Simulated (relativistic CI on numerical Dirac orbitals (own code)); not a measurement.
Ions with 10 electrons, Yb60+ to Ac79+

Computed by Dirac-Coulomb-Breit CI, orbitals from a KLI potential per configuration, model QED, unscaled Slater integrals (own radial code, finite nucleus).

Configurations in the expansion (outside the closed core 1s2): 2s2.2p6, 2s2.2p5.3s, 2s2.2p5.3p, 2s2.2p5.3d, 2s.2p6.3s, 2s.2p6.3p, 2s.2p6.3d. Levels of other configurations are missing.

Energies above each ion's lowest level, in eV. Levels are followed by their leading LS label, which can pass from one level to another where the coupling changes.

```csv
Ion,2s2.2p6 1S_0,2s2.2p5.3s 3P°_2,2s2.2p5.3s 1P°_1,2s2.2p5.3p 3P_1,2s2.2p5.3p 3D_2
Yb60+,0,7383.8,7391.7,7520.2,7522.2
Lu61+,0,7607.7,7615.8,7747.1,7749
Hf62+,0,7834.3,7842.5,7976.8,7978.7
Ta63+,0,8063.6,8072,8209.3,8211.1
W64+,0,8295.6,8304.1,8444.5,8446.2
Re65+,0,8530.1,8538.9,8682.3,8684
Os66+,0,8767.3,8776.2,8922.7,8924.4
Ir67+,0,9006.9,9016,9165.7,9167.3
Pt68+,0,9249,9258.3,9411.2,9412.7
Au69+,0,9493.5,9502.9,9659.1,9660.6
Hg70+,0,9740.3,9749.9,9909.4,9910.8
Tl71+,0,9989.3,9999.1,10162,10163
Pb72+,0,10240,10250,10417,10418
Bi73+,0,10494,10504,10674,10675
At75+,0,11006,11017,11194,11195
Rn76+,0,11266,11276,11457,11458
Fr77+,0,11527,11537,11721,11722
Ra78+,0,11789,11800,11988,11989
Ac79+,0,12053,12064,12256,12257
```

The lowest level keeps the configuration 2s2.2p6 and J = 0 throughout.

Between Z = 86 and 89 the energy of 2s2.2p5.3s 3P°_2 follows a local power law Z^2.0. For orientation: electrostatic splittings inside a shell grow about linearly with the screened charge, excitations that change n as its square, and fine structure as its fourth power; written in Z itself the exponents are larger, since the screened charge grows faster in proportion.

Timing: 19 timed runs behind this took 0.21 to 0.26 s of wall time each (median 0.22 s), on one thread (processor not recorded).
